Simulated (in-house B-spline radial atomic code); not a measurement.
Successive ionisation energies of bohrium; each step leads to the configuration of the next row (after the last: [Xe] 4f14 5d10 5f5/2(1) 6s1). Dirac energy differences include first-order Breit, QED and recoil terms. NIST's values go from ground level to ground level; the uncertainty of those that are theory runs from under 0.1 % in few-electron ions to several per cent in heavy many-electron ones. Computed with a radial B-spline atomic code at the basis-set limit: Dirac-Hartree-Fock, jj configuration that fills j = l - 1/2 first, finite nuclei.

For ions that NIST doesn't list, the configuration is carried over from the isoelectronic series.

A number in brackets counts the electrons of a j subshell.

```json
{"ion": "Bh12+", "configuration": "[Rn] 5f5/2(6) 5f7/2(3)", "ionisation energy (eV)": "253.9", "tabulated value (eV)": "255", "computed minus tabulated (eV)": "-1.1", "highest orbital": "6p3/2", "largest mean radius (bohr)": "1.1909"}
{"ion": "Bh13+", "configuration": "[Rn] 5f5/2(6) 5f7/2(2)", "ionisation energy (eV)": "280.9", "tabulated value (eV)": "281", "computed minus tabulated (eV)": "-0.1", "highest orbital": "6p3/2", "largest mean radius (bohr)": "1.1697"}
{"ion": "Bh14+", "configuration": "[Rn] 5f5/2(6) 5f7/2(1)", "ionisation energy (eV)": "308.6", "tabulated value (eV)": "318", "computed minus tabulated (eV)": "-9.4", "highest orbital": "6p3/2", "largest mean radius (bohr)": "1.1497"}
{"ion": "Bh15+", "configuration": "[Rn] 5f5/2(6)", "ionisation energy (eV)": "345.3", "tabulated value (eV)": "337", "computed minus tabulated (eV)": "8.3", "highest orbital": "6p3/2", "largest mean radius (bohr)": "1.1308"}
{"ion": "Bh16+", "configuration": "[Rn] 5f5/2(5)", "ionisation energy (eV)": "374.5", "tabulated value (eV)": "374", "computed minus tabulated (eV)": "0.5", "highest orbital": "6p3/2", "largest mean radius (bohr)": "1.1123"}
{"ion": "Bh17+", "configuration": "[Rn] 5f5/2(4)", "ionisation energy (eV)": "-", "tabulated value (eV)": "-", "computed minus tabulated (eV)": "-", "highest orbital": "6p3/2", "largest mean radius (bohr)": "1.0948"}
{"ion": "Bh18+", "configuration": "[Xe] 4f14 5d10 5f5/2(6) 5f7/2(2) 6s2 6p1/2(1)", "ionisation energy (eV)": "397.2", "tabulated value (eV)": "-", "computed minus tabulated (eV)": "-", "highest orbital": "5f7/2", "largest mean radius (bohr)": "0.98085"}
{"ion": "Bh19+", "configuration": "[Xe] 4f14 5d10 5f5/2(6) 5f7/2(2) 6s2", "ionisation energy (eV)": "422.4", "tabulated value (eV)": "-", "computed minus tabulated (eV)": "-", "highest orbital": "5f7/2", "largest mean radius (bohr)": "0.9345"}
{"ion": "Bh20+", "configuration": "[Xe] 4f14 5d10 5f5/2(6) 5f7/2(1) 6s2", "ionisation energy (eV)": "452.8", "tabulated value (eV)": "-", "computed minus tabulated (eV)": "-", "highest orbital": "5f7/2", "largest mean radius (bohr)": "0.92459"}
{"ion": "Bh21+", "configuration": "[Xe] 4f14 5d10 5f5/2(6) 6s2", "ionisation energy (eV)": "492.5", "tabulated value (eV)": "-", "computed minus tabulated (eV)": "-", "highest orbital": "5f5/2", "largest mean radius (bohr)": "0.91494"}
{"ion": "Bh22+", "configuration": "[Xe] 4f14 5d10 5f5/2(5) 6s2", "ionisation energy (eV)": "524.3", "tabulated value (eV)": "-", "computed minus tabulated (eV)": "-", "highest orbital": "5f5/2", "largest mean radius (bohr)": "0.90541"}
{"ion": "Bh23+", "configuration": "[Xe] 4f14 5d10 5f5/2(4) 6s2", "ionisation energy (eV)": "556.7", "tabulated value (eV)": "-", "computed minus tabulated (eV)": "-", "highest orbital": "5f5/2", "largest mean radius (bohr)": "0.89613"}
{"ion": "Bh24+", "configuration": "[Xe] 4f14 5d10 5f5/2(3) 6s2", "ionisation energy (eV)": "589.6", "tabulated value (eV)": "-", "computed minus tabulated (eV)": "-", "highest orbital": "5f5/2", "largest mean radius (bohr)": "0.88712"}
{"ion": "Bh25+", "configuration": "[Xe] 4f14 5d10 5f5/2(2) 6s2", "ionisation energy (eV)": "623.1", "tabulated value (eV)": "-", "computed minus tabulated (eV)": "-", "highest orbital": "6s1/2", "largest mean radius (bohr)": "0.87835"}
{"ion": "Bh26+", "configuration": "[Xe] 4f14 5d10 5f5/2(1) 6s2", "ionisation energy (eV)": "649.7", "tabulated value (eV)": "-", "computed minus tabulated (eV)": "-", "highest orbital": "6s1/2", "largest mean radius (bohr)": "0.86981"}
```

Run times: 16 timed runs behind this needed 0.98 to 1.7 s of wall time each (median 1.4 s), on one thread (processor not recorded).
